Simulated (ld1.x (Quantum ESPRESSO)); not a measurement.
# sulfur: excitation energies, all-electron against TM

S, norm-conserving Troullier–Martins (Kleinman–Bylander form), made with ld1.x (Quantum ESPRESSO) 7.5 (revPBE, scalar-relativistic). Core [He], reference 2s2 2p6 3s2 3p4. Waves: 2p (bound): rc 0.70 bohr; 3d channel at 0.1 Ry: rc 0.70 bohr; 2s (bound): rc 0.60 bohr. Local part: the s channel. Core correction: Bessel-smoothed model core inside 0.35 bohr.

Occupied shells without a wave of their own: 3p, 3s. They enter only through the test configuration that unscreens the potential, and ld1.x also counts them in the model core charge.

Energies are relative to the spin-unpolarised reference configuration 2s2 2p6 3s2 3p4; without spin polarisation the order of configurations can differ from experiment. The frozen-core shift is the all-electron ΔE with the core orbitals held at their reference shape minus the fully relaxed ΔE.

ld1.x takes every shell without a wave as core, so the model core holds the 3p, 3s electrons as well and exchange and correlation see them twice. This cancels in the reference configuration, but the file is broken for other ones, and its errors say nothing about a proper core correction.

```tsv
valence configuration	charge	ΔE all-electron (eV)	error AE − PS (meV)	frozen-core shift (meV)
2s2 2p6 3s2 3p3	+1	11.743	-35	0.0
2s2 2p6 3s2 3p2	+2	34.005	-327	0.0
2s2 2p6 3s2 3p1	+3	68.020	-956	0.0
2s2 2p6 3s2 3p0	+4	114.766	-2055	+0.1
2s2 2p6 3s2 3p3.5	+0.5	4.646	+9.5	0.0
2s2 2p6 3s1 3p4	+1	22.629	-524	0.0
2s1 2p6 3s2 3p4	+1	227.399	-473	+2.2
```

The potential misses its own reference levels by up to 0.4 eV.

The run behind this took 1.6 s of wall time on one thread (processor not recorded).
